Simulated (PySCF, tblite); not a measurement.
Compound: C4H8F3NSi.
Cartesian coordinates in Å at the GFN2-xTB level; atoms count from 1:
```xyz
17
C4H8F3NSi angstrom
C      3.1252    0.7093   -0.1146
C      1.9155    0.3172   -0.4658
C      1.1730   -0.8157    0.1779
N     -0.1020   -0.3872    0.7267
Si    -1.5500   -0.3536   -0.1707
C     -2.8299    0.2885    1.1346
F     -2.4033    1.3880    1.7978
F     -3.1290   -0.6174    2.0863
F     -4.0036    0.6326    0.5682
H      3.6783    0.2086    0.6633
H      3.6204    1.5355   -0.5947
H      1.3654    0.8300   -1.2434
H      0.9657   -1.5874   -0.5678
H      1.7779   -1.2557    0.9762
H      0.0247    0.2602    1.4938
H     -1.6885    0.5717   -1.3014
H     -1.9468   -1.7126   -0.5266
```

Theory: PBE0/pcSseg-1 in PySCF (dipole) on a GFN2-xTB geometry, gas phase.

Take the most abundant isotopes and a rigid rotor. The values belong to one conformer with, in the numbering `[CH2:1]=[CH:2][CH2:3][NH:4][SiH2:5][C:6]([F:7])([F:8])[F:9]`, C1–C2–C3–N4 122°, C2–C3–N4–Si5 88°, C3–N4–Si5–C6 180°.

**Question.** Give the principal moments of inertia and the rotational constants in MHz.

**Answer.** Ia = 158.92, Ib = 894.40, Ic = 913.42 u·Å²; 505379 MHz·u·Å²/I gives A = 3180, B = 565.1, C = 553.3 MHz.

**Question.** What kind of rotor is it?

**Answer.** A near-prolate asymmetric top. Ray's parameter κ = (2B − A − C)/(A − C) = -0.991; −1 is the prolate and +1 the oblate limit.

**Question.** What does the inertial defect say?

**Answer.** Not planar: Δ = Ic − Ia − Ib = -139.90 u·Å². For a rigid frame Δ = −2 Σ m c², so Σ m c² = 69.95 u·Å² lies off the ab plane: 10.73 from hydrogen and 59.22 from heavier atoms. The atom farthest from that plane is 1.85 Å away.

**Question.** Which lines would a microwave search look for?

**Answer.** The dipole components are |μa| = 3.11 D, |μb| = 0.66 D, |μc| = 0.23 D. Intensities carry the squares of the components, which stand as 1.00 : 0.04 : 0.01 (a : b : c). Some lines, for components of 0.1 D or more:

| type | branch | J(Ka,Kc) | MHz | lower level (cm⁻¹) |
| --- | --- | --- | --- | --- |
| c | Q | 2(1,2) ← 2(0,2) | 2603 | 0.112 |
| b | Q | 5(1,4) ← 5(0,5) | 2710 | 0.560 |
| a | R | 3(1,3) ← 2(1,2) | 3337 | 0.199 |
| a | R | 3(0,3) ← 2(0,2) | 3355 | 0.112 |
| a | R | 3(2,1) ← 2(2,0) | 3355 | 0.462 |
| a | R | 3(1,2) ← 2(1,1) | 3373 | 0.200 |
| c | R | 1(1,0) ← 0(0,0) | 3745 | 0.000 |
| a | R | 5(1,5) ← 4(1,4) | 5562 | 0.458 |
| a | R | 5(3,3) ← 4(3,2) | 5592 | 1.160 |
| b | R | 3(1,3) ← 2(0,2) | 5941 | 0.112 |
| b | Q | 5(2,3) ← 5(1,4) | 7776 | 0.650 |
| b | Q | 3(2,1) ← 3(1,2) | 7828 | 0.312 |
| b | Q | 5(2,4) ← 5(1,5) | 7951 | 0.644 |
| c | R | 2(2,1) ← 1(1,1) | 10105 | 0.125 |
| c | Q | 4(3,2) ← 4(2,2) | 13104 | 0.723 |
| b | Q | 4(3,1) ← 4(2,2) | 13104 | 0.723 |
| b | Q | 3(3,0) ← 3(2,1) | 13104 | 0.574 |
| b | R | 5(2,4) ← 4(1,3) | 13396 | 0.462 |
| b | R | 5(2,3) ← 4(1,4) | 13515 | 0.458 |
| b | R | 3(3,1) ← 2(2,0) | 16460 | 0.462 |
| b | R | 3(3,0) ← 2(2,1) | 16460 | 0.462 |
| b | R | 4(3,2) ← 3(2,1) | 17578 | 0.574 |
| b | Q | 5(4,2) ← 5(3,3) | 18346 | 1.346 |
| b | R | 5(3,2) ← 4(2,3) | 18696 | 0.723 |
| c | R | 4(4,0) ← 3(3,0) | 22820 | 1.011 |
| b | R | 5(4,1) ← 4(3,2) | 23938 | 1.160 |
| c | R | 5(5,1) ← 4(4,1) | 29180 | 1.772 |

**Question.** Estimate the classical rotational partition function at 200 K, 298.15 K and 500 K.

**Answer.** Point group C1, symmetry number σ = 1; q = (√π/σ)·√((kT/h)³/(ABC)), k/h = 20836.6 MHz/K: 478000 at 200 K, 870000 at 298.15 K, 1890000 at 500 K.

Its GFN2-xTB frequencies are all real (lowest 18 cm⁻¹). These are rigid-rotor constants of the computed structure; measured ground-state constants (B0) also hold zero-point vibration. A rigid rotor knows nothing of inversion at nitrogen, which can split or shift real lines. Quadrupole hyperfine structure (14N) is left out.

Wall times with 17 atoms in the input: PBE0/pcSseg-1 NMR shielding in PySCF, 74 s, on one thread of Arm Neoverse N1. Each time covers all that its run computed. The hosts were shared with other jobs.
